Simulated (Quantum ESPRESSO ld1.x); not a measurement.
The numbers below are computed, except where a source is named.
Question: The aim is the polonium ion Po3+ in [Hg] 6p1. This ld1.x (Quantum ESPRESSO 7.5) run was made with `OMP_NUM_THREADS=1 ld1.x < ld1.in > ld1.out`. Can the result be used? Name any fault.

```
 &input
    zed=84.0,
    iswitch=1,
    rel=1,
    dft='BLYP',
    config='[Hg] 6p1',
    isic=1,
    latt=1,
    prefix='ld1',
    max_out_wfc=37,
    file_charge='ld1.rho',
 /
```

Output (excerpt):

```
     Program LD1 v.7.5 starts

 %%%%%%%%%%%%%%%%%%%%%%%%%%%%%%%%%%%%%%%%%%%%%%%%%%%%%%%%%%%%%%%%%%%%%%%%%%%%%%
     Error in routine ld1_readin (1):
     isic and latter correction not allowed
 %%%%%%%%%%%%%%%%%%%%%%%%%%%%%%%%%%%%%%%%%%%%%%%%%%%%%%%%%%%%%%%%%%%%%%%%%%%%%%

     stopping ...
```

Answer: No (refused). The line at issue: isic=1 latt=1. The program stops in ld1_readin with "isic and latter correction not allowed": the two corrections exclude each other. The sound input gives -22191.931 hartree.
